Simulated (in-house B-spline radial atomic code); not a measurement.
Ionisation energies along the 75-electron series, configuration 1s2 2s2 2p6 3s2 3p6 3d10 4s2 4p6 4d10 4f14 5s2 5p6 5d3/2(4) 5d5/2(3), as differences of self-consistent energies. Dirac energy differences include first-order Breit, QED and recoil terms. NIST's values go from ground level to ground level; the uncertainty of those that are theory runs from under 0.1 % in few-electron ions to several per cent in heavy many-electron ones. Computed with a radial B-spline atomic code at the basis-set limit: Dirac-Hartree-Fock, jj configuration that fills j = l - 1/2 first, finite nuclei.

A number in brackets counts the electrons of a j subshell.

```tsv
ion	configuration after	ionisation energy (eV)	IE/(q+1)² (eV)	-ε less Coulomb ΔSCF (eV)	Breit and QED recoil part (eV)	tabulated value (eV)	computed minus tabulated (eV)
Rn11+	[Xe] 4f14 5d3/2(4) 5d5/2(2)	217.7	1.5119	0.87202	-0.013907	218	-0.3
Fr12+	[Xe] 4f14 5d3/2(4) 5d5/2(2)	245.5	1.4524	0.86669	-0.023916	245	0.5
Ra13+	[Xe] 4f14 5d3/2(4) 5d5/2(2)	274.4	1.4001	0.86258	-0.035088	274	0.4
Ac14+	[Xe] 4f14 5d3/2(4) 5d5/2(2)	304.6	1.3538	0.85944	-0.04744	305	-0.4
Th15+	[Xe] 4f14 5d3/2(4) 5d5/2(2)	336.0	1.3125	0.85711	-0.061009	336	0.0
Pa16+	[Xe] 4f14 5d3/2(4) 5d5/2(2)	368.6	1.2754	0.85543	-0.075796	369	-0.4
U17+	[Xe] 4f14 5d3/2(4) 5d5/2(2)	402.4	1.2418	0.85429	-0.091861	402	0.4
Np18+	[Xe] 4f14 5d3/2(4) 5d5/2(2)	437.3	1.2114	0.8536	-0.10919	438	-0.7
Pu19+	[Xe] 4f14 5d3/2(4) 5d5/2(2)	473.4	1.1836	0.8533	-0.12785	474	-0.6
Am20+	[Xe] 4f14 5d3/2(4) 5d5/2(2)	510.7	1.1581	0.8533	-0.14785	511	-0.3
Cm21+	[Xe] 4f14 5d3/2(4) 5d5/2(2)	549.2	1.1346	0.85357	-0.16919	550	-0.8
Bk22+	[Xe] 4f14 5d3/2(4) 5d5/2(2)	588.8	1.113	0.85407	-0.19196	590	-1.2
Cf23+	[Xe] 4f14 5d3/2(4) 5d5/2(2)	629.5	1.0929	0.85476	-0.21616	630	-0.5
Es24+	[Xe] 4f14 5d3/2(4) 5d5/2(2)	671.4	1.0743	0.85561	-0.24182	672	-0.6
Fm25+	[Xe] 4f14 5d3/2(4) 5d5/2(2)	714.5	1.0569	0.85659	-0.26898	716	-1.5
Md26+	[Xe] 4f14 5d3/2(4) 5d5/2(2)	758.7	1.0407	0.85769	-0.29767	760	-1.3
No27+	[Xe] 4f14 5d3/2(4) 5d5/2(2)	804.0	1.0255	0.85888	-0.32792	805	-1.0
Lr28+	[Xe] 4f14 5d3/2(4) 5d5/2(2)	850.5	1.0113	0.86016	-0.35976	852	-1.5
Rf29+	[Xe] 4f14 5d3/2(4) 5d5/2(2)	898.1	0.99788	0.86149	-0.39322	899	-0.9
Db30+	[Xe] 4f14 5d3/2(4) 5d5/2(2)	946.8	0.98525	0.86288	-0.42835	948	-1.2
Sg31+	[Xe] 4f14 5d3/2(4) 5d5/2(2)	996.7	0.97333	0.86432	-0.46517	998	-1.3
Bh32+	[Xe] 4f14 5d3/2(4) 5d5/2(2)	1047.7	0.96207	0.86578	-0.50371	1049	-1.3
```

Time and hardware: 44 timed runs behind this took 0.72 to 3.2 s of wall time each (median 1.1 s), on one thread (processor not recorded).
